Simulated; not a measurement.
The gradient vanishes at this geometry of [Hf(O)2]+ (point group D∞h).

```xyz
3

Hf     0.0000     0.0000     0.0000
O      1.3854     0.2675    -1.1495
O     -1.3854    -0.2675     1.1495
```
Charge +1, spin multiplicity 2.

A frequency calculation with PBE/def2-TZVP with def2 ECPs, unrestricted as run follows. What does it show?

Saddle of order 2, 267i, 267i cm⁻¹. Modes (cm⁻¹): 267i, 267i, 662, 838. The lowest imaginary mode moves mainly O2, O3. Stepping along it and relaxing lowers the energy by 37.5 kcal/mol: the bonds are kept (that point against this one: sorted bond angles differing by up to 86°), and the point group is then C2v (minimum). At the final point <S²> = 0.76. Spin–orbit coupling is left out, which matters for heavy atoms. The multiplicity was held at 2; other spin states were not compared, and one may lie lower.
